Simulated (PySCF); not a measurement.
H₂O₄P, charge -1, singlet, geometry from GFN2-xTB (a state made from the parent by changing its charge). Base run: PBE0/def2-SV(P) (PySCF).

The PySCF input:
```python
from pyscf import gto, scf, dft

mol = gto.Mole()
mol.atom = '''
    O    -0.73258577   -0.86330336   -1.09622209
    P    -0.17192391   -0.04474574    0.00845630
    O    -0.95567887    0.42390753    1.17926153
    O     0.57216228    1.30036219   -0.64777800
    O     1.18919144   -0.84194384    0.56114357
    H     0.58656079    1.86826353    0.11749772
    H     1.40758525   -1.34925754   -0.21558233
'''
mol.basis = 'def2-sv(p)'
mol.charge = -1
mol.verbose = 5
mol.build()

mf = dft.RKS(mol)
mf.xc = 'pbe0'
mf.kernel()
mf.analyze()
```

Variants of this job, named by their change:

```csv
change,ΔE vs base (eV),<S^2>,SCF cycles
base,0.00,0.000,9
charge = -2; multiplicity = 2,8.21,0.752,11
charge = -1; multiplicity = 3; reference = restricted open-shell,7.16,2.000,34
charge = -1; multiplicity = 5,15.05,6.024,18
reference = unrestricted,0.00,0.000,10
charge = 0; multiplicity = 4,12.62,3.772,19
charge = 1; multiplicity = 1,[?],0.000,21
charge = 0; multiplicity = 2,4.38,0.765,19
charge = -1; multiplicity = 3,7.08,2.011,24
```

Problem. Fill in the missing entries.

Solution. 
- charge = 1; multiplicity = 1, ΔE vs base (eV): 17.66

Open shells are given as the SCF converged; they aren't shown to be the lowest states, and a large step between rows can be another state.

All states are at the same geometry, so the differences are vertical. Another spin state of an ion may lie lower. Anions depend strongly on diffuse functions, and one that lies above the neutral species isn't bound at this level. A row whose <S^2> is well above S(S+1) is a mixture of spin states.
